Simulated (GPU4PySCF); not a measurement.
Al2(mu-Me)2(OMe)4 (C₆H₁₈Al₂O₄), SMILES C[O][Al]([CH3])[O]C.C[O][Al]([CH3])[O]C (of the two monomers; the molecule is their bridged dimer), neutral, multiplicity 1.

Geometry optimised at ωB97X-D3(BJ)/def2-TZVP. The isomer is the one that the SMILES or the coordinates give; other isomers of the formula were not compared. One conformer was computed; it need not be the lowest.

Level of theory: TDDFT-PBE/def2-SVPD (GPU4PySCF).

Vertical excitations. Isolated molecule, no solvent.

Computed UV-visible absorptions:
```csv
state,energy (eV),λ (nm),f,main pairs
S1,5.40,230,0.001,HOMO→LUMO 100 %
S2,5.54,224,0.014,HOMO−1→LUMO 98 %
S3,5.56,223,0.001,HOMO−2→LUMO 99 %
S4,5.65,220,0.001,HOMO−3→LUMO 100 %
S5,5.78,215,0.001,HOMO−4→LUMO 100 %
S6,5.90,210,0.000,HOMO−5→LUMO 100 %
S7,5.95,209,0.001,HOMO−6→LUMO 100 %
S8,5.98,207,0.001,HOMO−7→LUMO 100 %
S9,6.04,205,0.007,HOMO→LUMO+1 99 %
S10,6.16,201,0.001,HOMO−1→LUMO+1 97 %
S11,6.20,200,0.005,"HOMO−2→LUMO+1 50 %, HOMO→LUMO+2 48 %"
S12,6.21,200,0.006,"HOMO−2→LUMO+1 49 %, HOMO→LUMO+2 48 %"
T1,5.35,232,0,HOMO→LUMO 100 %
T2,5.47,227,0,HOMO−1→LUMO 99 %
T3,5.51,225,0,HOMO−2→LUMO 99 %
T4,5.60,222,0,HOMO−3→LUMO 99 %
```
Triplets are in the Tamm–Dancoff approximation, which puts them higher than full response would, so one can lie above its singlet here.
